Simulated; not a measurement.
A barrier at the coupled-cluster level

Start structure (CH11N3Si, closed shell), relaxed at PBE0-D4/def2-TZVP:

```xyz
16
angstrom
Si 0.2917 1.3377 -1.2939
N 0.6115 -0.3264 -1.1488
H -0.2236 1.7214 0.0578
H 1.4391 2.2472 -1.5977
N -0.7652 1.6002 -2.6193
H 1.0376 -2.2602 1.9915
N 0.7421 -1.3201 1.7613
C -0.6680 -1.1294 2.0718
H 0.7866 -0.7424 -0.2362
H 1.0168 -0.8494 -1.9070
H -1.6599 1.1413 -2.6696
H -0.7676 2.4837 -3.1008
H 1.3170 -0.6895 2.3058
H -0.9586 -0.1120 1.8038
H -1.2659 -1.8051 1.4574
H -0.9332 -1.2971 3.1238
```

The step: SiN₂H₆ ([NH2][SiH2][NH2]) + CH₅N ([CH3][NH2]) → CH₈N₂Si ([CH3][NH][SiH2][NH2]) + NH₃; bonds formed: Si1–N7, N2–H6; bonds broken: Si1–N2, H6–N7. Basis: def2-TZVPP and def2-QZVPP; cores frozen in the correlated methods. Extrapolation: Hartree–Fock as exp(−7.88 √X), correlation as X^−2.97. Energies below are by CCSD(T) at an estimated basis limit (MP2 extrapolated from triple and quadruple zeta, plus CCSD(T) − MP2 in triple zeta).

Q: What are the electronic barrier and the energy of the step, from the start structure to the end structure? (An estimate is asked for; the value comes from the calculation.)

A: Computed: Barrier 1.281 eV; step energy -0.033 eV (downhill); reverse barrier, their difference, 1.314 eV. Barrier and step energy count from the start structure, the reverse barrier from the end structure.

The saddle point: One imaginary mode of 1241i cm⁻¹.
```tsv
pair	start (Å)	saddle (Å)	end (Å)
Si1–N7	4.07	1.89	1.73
N2–H6	3.71	1.35	1.02
Si1–N2	1.70	2.01	3.61
H6–N7	1.01	1.24	2.38
```

Zero-point energy (harmonic, PBE0-D4): ZPE is 3.685 eV at the start and 3.628 eV at the saddle, so the barrier goes from 1.281 to 1.225 eV.

No T1 diagnostic of these runs exceeds 0.010.

Labels in which every atom is bracketed show which atoms are joined, not bond orders.

For scale, one of the runs: CCSD(T)/def2-TZVPP, 320 basis functions, launched by `dft run in.yaml --threads 8 --pin off --events-out ev --progress --plain --max-ram 19148MiB`. Time: 4.5 min of wall clock on 8 CPU threads of an Arm Neoverse V2; the host was shared. Peak host memory: 13 GiB.
